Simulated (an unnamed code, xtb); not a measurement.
PBE-D3(BJ) against CCSD(T) for AsH4, multiplicity 2. Each level is taken at its own relaxed geometries (xtb for GFN1-xTB, GFN2-xTB; the unnamed code for the rest; where no basis is named, def2-TZVP; correlated levels with the program's default frozen cores; DFT functionals carry a dispersion term only where D3 is named; B3LYP without a tag has the VWN-RPA local term).

The structure compared is the lowest at CCSD(T) among those that both levels reach and that pass the checks made (modes over 15 cm⁻¹, clear bonding, no singlet with degenerate open orbitals and, where defined, T1 under 0.022 for singlets or 0.03 for open shells and <S²> within 0.1 of the pure value). Its geometry at CCSD(T):

```xyz
5

As     0.0000     0.0000     0.3624
H      1.6476     0.0000     0.4584
H      0.0000     1.1284    -0.6395
H     -1.6476     0.0000     0.4584
H      0.0000    -1.1284    -0.6395
```
Charge 0, spin multiplicity 2.

```
quantity                                                                                                             GFN1-xTB  GFN2-xTB  B3LYP/6-31G*  PBE-D3(BJ)  PBE0-D3(BJ)    MP2  CCSD(T)
-------------------------------------------------------------------------------------------------------------------  --------  --------  ------------  ----------  -----------  -----  -------
D4h saddle (square planar; mode on H atoms) above the C2v minimum (kcal/mol)                                                -         -          42.2         ___         40.8   41.3     39.9
C4v saddle (four-coordinate with largest angles of 121° and 121°; mode on H atoms) above the C2v minimum (kcal/mol)         -         -          20.8         ___         21.3   23.8     23.1
shortest As–H bond (Å)                                                                                                  1.470     1.480         1.521         ___        1.511  1.499    1.509
longest As–H bond (Å)                                                                                                   1.648     1.686         1.675         ___        1.654  1.635    1.650
highest mode (cm⁻¹)                                                                                                      2207      2083          2252         ___         2282   2376     2302
harmonic zero-point energy (kcal/mol)                                                                                   16.33     14.69         16.22         ___        16.53  17.20    16.71
```

Q: Estimate the withheld PBE-D3(BJ) values from the levels shown.

A: 
- D4h saddle (square planar; mode on H atoms) above the C2v minimum (kcal/mol), PBE-D3(BJ): 41.1
- C4v saddle (four-coordinate with largest angles of 121° and 121°; mode on H atoms) above the C2v minimum (kcal/mol), PBE-D3(BJ): 19.0
- shortest As–H bond (Å), PBE-D3(BJ): 1.524
- longest As–H bond (Å), PBE-D3(BJ): 1.673
- highest mode (cm⁻¹), PBE-D3(BJ): 2198
- harmonic zero-point energy (kcal/mol), PBE-D3(BJ): 15.83

PBE-D3(BJ) − CCSD(T): D4h saddle (square planar; mode on H atoms) above the C2v minimum (kcal/mol) +1.2; C4v saddle (four-coordinate with largest angles of 121° and 121°; mode on H atoms) above the C2v minimum (kcal/mol) -4.1; shortest As–H bond (Å) +0.015; longest As–H bond (Å) +0.023; highest mode (cm⁻¹) -104; harmonic zero-point energy (kcal/mol) -0.88.

A dash: that level gave no like point that passes the checks.

Energy differences are electronic, without zero-point terms. The ab initio and DFT runs are unrestricted. Only some starts were tried; other isomers or loose complexes may lie lower. Modes are matched by rank, not by symmetry. 

CCSD(T) is a level with limits of its own, so these are differences from it and not errors. Atoms up to krypton are treated without relativity. Differences are taken before rounding.
Like structures have the same bonds, angles within 12° and torsions within 30°; open shells and d-metal species must also agree within 0.045 Å and 12 % in the top mode, and such a diatomic may not be both longer by over 0.015 Å and stiffer by over 3 % at one level, to screen out the grossest mismatches of electronic state.
GFN1-xTB, GFN2-xTB: This xTB method has no spin polarisation; the multiplicity only sets the occupations.
Bonds are judged by distance (1.2 times the sum of covalent radii, 1.32 for bridging hydrogen, 1.5 where pieces are held stiffly; atoms across a flat four-ring of two O, N, S or halogen bridges, and doubly bridged s-block atoms, are not joined).
